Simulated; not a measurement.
Two structures, one formula

The two ends of one reaction step of CH$_{7}$GeNO, singlet (PBE0-D4/def2-TZVP).

A:

```
atom    x (Å)    y (Å)    z (Å)
 Ge1  -0.1422   1.1482   0.4509
  O2   2.1425   0.3089   0.3037
  N3  -0.7181   0.0889  -0.7586
  C4  -1.3574  -1.1632  -0.4215
  H5   1.8031  -0.1902  -0.4542
  H6  -0.2478   0.9555   1.9793
  H7   0.3484   2.5305   0.0163
  H8   2.8107   0.9074  -0.0469
  H9  -2.3830  -1.1796  -0.8122
 H10  -0.8369  -1.9992  -0.9079
 H11  -1.4192  -1.4071   0.6511
```

B:

```xyz
11
angstrom
Ge 0.4852 0.9181 0.7132
O 2.1657 1.3804 0.3606
N 0.1596 -0.6475 -0.1706
C -1.1717 -1.0039 -0.6172
H 0.6802 -1.4420 0.1706
H 0.4709 0.8573 2.2512
H -0.5353 1.9247 0.1465
H 2.3574 1.2862 -0.5759
H -1.6769 -0.1162 -1.0067
H -1.1201 -1.7272 -1.4369
H -1.8149 -1.4298 0.1650
```

Basis: def2-TZVPP; cores frozen in the correlated methods. Filled d shells of the heavier atoms are correlated. The def2 sets are not built for correlating such inner shells, so the correlated values are less sure here. B3LYP uses VWN-RPA correlation.

**Question.** Which structure is lower at CCSD(T), and by how much? (An estimate is asked for; the value comes from the calculation.)

**Answer.** Computed: B, by 2.394 eV (electronic energy, against the other). By their contacts, A is a complex of CH₅GeN ([CH3][N][GeH2]) + H₂O and B is CH₇GeNO ([CH3][NH][GeH2][OH]).

All methods give the same order:

```tsv
method	E(B) − E(A) (eV)
SPW92	-2.217
PBE-D4	-2.093
BLYP-D4	-2.033
r2SCAN-D4	-2.321
B97M-V	-2.325
PBE0-D4	-2.379
B3LYP-D4	-2.283
r2SCAN0-D4	-2.510
BHLYP-D4	-2.594
CAM-B3LYP-D4	-2.470
wB97X-V	-2.533
wB97M-V	-2.425
B2PLYP	-2.321
PBE-QIDH	-2.517
RPA on PBE	-2.330
HF	-2.905
MP2	-2.370
CCSD	-2.517
CCSD(T)	-2.394
```

No T1 diagnostic of these runs exceeds 0.017.

Labels in which every atom is bracketed show which atoms are joined, not bond orders.

For scale, one of the runs: CCSD(T)/def2-TZVPP, 239 basis functions, launched by `dft run in.yaml --threads 8 --pin off --events-out ev --progress --plain --max-ram 19148MiB`. The run took 120 s on 8 CPU threads of an Arm Neoverse V1 (shared host), with 4.8 GiB of host memory at its peak.
